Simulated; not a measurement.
Ti(C5H4Me)Br3 (C₆H₇Br₃Ti). Charge 0, multiplicity 3. Geometry r2SCAN-D4/def2-SVP, that of the neutral singlet; atoms count from 1.

Cartesian coordinates in Å:
```
Ti 1.354 -0.321 0.476
C -0.814 0.438 -0.060
C -1.408 1.598 0.669
C -0.029 0.495 -1.250
C 0.367 -0.821 -1.594
C -0.183 -1.710 -0.628
C -0.914 -0.938 0.307
H -1.521 1.378 1.741
H -2.408 1.832 0.265
H -0.783 2.497 0.563
H 0.255 1.407 -1.775
H 1.019 -1.101 -2.422
H -0.024 -2.788 -0.589
H -1.427 -1.318 1.190
Br 0.999 -0.535 2.821
Br 2.450 1.785 0.284
Br 3.066 -1.898 0.002
```

Single mean-field runs in def2-TZVP are fitted with def2-universal-jkfit. At PBE0-D4/def2-TZVP a singlet of charge 0 lies 2.48 eV below the triplet at the same geometry.

**Question.** Estimate the Mulliken populations from the PBE0/def2-TZVP orbitals of the program.

**Answer.** 
| atom | charge (e) | spin (α − β) | d electrons |
| --- | --- | --- | --- |
| Ti1 | 0.55 | 0.94 | 2.59 |
| C2 | 0.13 | 0.27 | – |
| C3 | -0.41 | -0.01 | – |
| C4 | -0.17 | 0.02 | – |
| C5 | -0.12 | 0.05 | – |
| C6 | -0.08 | 0.26 | – |
| C7 | -0.16 | -0.11 | – |
| H8 | 0.16 | 0.01 | – |
| H9 | 0.16 | 0.02 | – |
| H10 | 0.16 | 0.01 | – |
| H11 | 0.18 | 0.00 | – |
| H12 | 0.17 | 0.00 | – |
| H13 | 0.17 | -0.01 | – |
| H14 | 0.17 | 0.00 | – |
| Br15 | -0.37 | -0.01 | – |
| Br16 | -0.30 | 0.23 | – |
| Br17 | -0.24 | 0.32 | – |
Mulliken values and Mayer orders depend strongly on the basis.

**Question.** Where does the spin sit?

**Answer.** Summed by element: Ti 0.94, C 0.49, H 0.03, Br 0.54, of 2 unpaired in all. Largest on single atoms: Ti1 0.94, Br17 0.32, C2 0.27.

**Question.** And the Mayer bond orders between bonded heavy atoms (over 0.3)?

**Answer.** Ti1–Br15 1.04 (2.38 Å); Ti1–Br16 0.92 (2.38 Å); Ti1–Br17 0.93 (2.38 Å); C2–C3 0.98 (1.49 Å); C2–C4 1.13 (1.43 Å); C2–C7 1.24 (1.43 Å); C4–C5 1.40 (1.42 Å); C5–C6 1.14 (1.42 Å); C6–C7 1.31 (1.42 Å).
